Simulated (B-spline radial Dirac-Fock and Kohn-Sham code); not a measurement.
# What relativity does to the binding energies of Po²³⁺

System: polonium as Po²³⁺, [Kr] 4d10 4f14 5s1.

Both columns are ΔSCF binding energies of the configuration average from a radial B-spline solver: non-relativistic Hartree-Fock with a point nucleus, and Dirac-Fock with a finite nucleus and the Coulomb interaction alone, averaged over the two j levels with weights 2j+1.

| shell | Hartree-Fock (eV) | Dirac-Fock (eV) | shift (eV) | shift (%) |
| --- | --- | --- | --- | --- |
| 1s | 84211.1 | 94250.8 | +10039.65 | +11.92 |
| 2s | 14880.9 | 17612.2 | +2731.37 | +18.35 |
| 2p | 14343.8 | 15279.5 | +935.74 | +6.52 |
| 3s | 4067.9 | 4766.6 | +698.66 | +17.18 |
| 3p | 3811.4 | 4082.9 | +271.56 | +7.13 |
| 3d | 3338.5 | 3324.0 | -14.45 | -0.43 |
| 4p | 1264.9 | 1338.8 | +73.89 | +5.84 |
| 4d | 1053.1 | 1053.3 | +0.21 | +0.02 |
| 4f | 763.2 | 748.4 | -14.84 | -1.94 |
| 5s | 627.2 | 683.2 | +55.98 | +8.93 |

Relativity binds 1s, 2s, 2p, 3s, 3p, 4p, 4d, 5s more strongly, among those listed most of all 2s in relative terms, and 3d, 4f more weakly, because the contracted s and p shells screen the nucleus better.

Values without a named source are computed, but for edge energies of neutral atoms, which are taken from tables.
